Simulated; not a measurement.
All-electron atom: Fr in [Rn] 7s1 (the NIST ground configuration). All-electron calculation, scalar-relativistic Kohn-Sham, RPBE, spin-unpolarised, spherical densities, finite nucleus; Fermi nuclear charge, rms radius 5.6951 fm. Program: a radial shooting solver on a logarithmic mesh with Libxc functionals.

Normalised radial functions P(r) = r R(r), r in bohr:

r	5p	5d	7s
0.0005778	0.0016	0.0000	0.0092
0.0009642	0.0038	0.0000	0.0131
0.001622	0.0087	0.0001	0.0182
0.002706	0.0198	0.0002	0.0240
0.004552	0.0448	0.0010	0.0287
0.007595	0.0958	0.0038	0.0279
0.01278	0.1900	0.0142	0.0146
0.02132	0.3135	0.0481	-0.0148
0.03586	0.3543	0.1428	-0.0434
0.05983	0.0710	0.3174	-0.0197
0.1006	-0.4533	0.4119	0.0550
0.1679	-0.1822	0.0051	0.0143
0.2825	0.7242	-0.5982	-0.0876
0.4713	-0.2138	0.0067	0.0781
0.7928	-1.3034	1.0770	0.0481
1.323	-0.5447	0.7962	-0.2080
2.225	-0.0426	0.1681	0.0417
3.713	-0.0004	0.0086	0.4239
6.245	0.0000	0.0000	0.4000
10.42	0.0000	0.0000	0.1400
17.53	0.0000	0.0000	0.0112
29.25	0.0000	0.0000	0.0001

5p: eigenvalue -143.57 eV, 3 radial nodes at r = 0.0642, 0.184, 0.442 bohr, <r> = 0.848 bohr, 90 % of the charge inside 1.21 bohr. 5d: eigenvalue -57.640 eV, 2 radial nodes at r = 0.169, 0.470 bohr, <r> = 1.03 bohr, 90 % of the charge inside 1.52 bohr. 7s: eigenvalue -2.092 eV, 6 radial nodes at r = 0.0170, 0.0690, 0.177, 0.393, 0.861, 2.12 bohr, <r> = 5.63 bohr, 90 % of the charge inside 8.47 bohr.

Timing: the run behind this took 0.13 s of wall time on one thread (processor not recorded).
